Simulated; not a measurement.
Gas-phase electronic energies from the program, PBE0-D4/def2-TZVP geometries. CCSD(T)/CBS adds triple-zeta CCSD(T) − MP2 to the extrapolated MP2 energy (def2 sets, frozen cores). This one scheme is used for every species. DFT in def2-TZVPP. Each species was taken in one conformer, which may not be the lowest.

Reaction (substitution at a C–Si bond): `C[SiH2]NCF` + `N=CCl` → `C/N=C/Cl` + `FCN[SiH3]`

Task: Is it downhill or uphill in electronic energy at CCSD(T)/CBS, and by how much? (Estimate.)

Result: The calculation gave: Uphill: ΔE = +0.67 eV.

Task: What do these levels give: PBE-D4, r2SCAN-D4, SCS-MP2/def2-TZVPP, CCSD(T)/def2-TZVPP, HF/def2-QZVPP, SCS-MP2/def2-QZVPP? (Estimate.)

Result: Computed: PBE-D4 0.64, r2SCAN-D4 0.68, SCS-MP2/def2-TZVPP 0.62, CCSD(T)/def2-TZVPP 0.65, HF/def2-QZVPP 0.56, SCS-MP2/def2-QZVPP 0.63 eV.

Largest T1 diagnostic among the species: 0.012.

In def2-TZVPP, CCSD(T) changes the Hartree–Fock value by +0.09 eV (the triples alone add +0.00 eV) and MP2 changes it by +0.10 eV. The D4 term adds +0.03 eV with B3LYP and +0.02 eV with PBE0; it sums over pairs of atoms, weighted by their polarisabilities, and B3LYP, whose exchange is more repulsive, gets the larger term.

B3LYP here is the variant with VWN-RPA as its local correlation; programs differ in this.

Wall times of runs on species here (5 to 13 atoms): PBE-D4/def2-TZVPP single point (4 runs), 1.1 to 3.1 s each on 2 to 4 threads; PBE0-D4/def2-TZVP vibrational analysis (3 runs), 28 s to 2.4 min each on 2 threads. They ran on AMD EPYC 7B13 or Arm Neoverse V1. The hosts were shared, so the times are rough. The program was a development build.
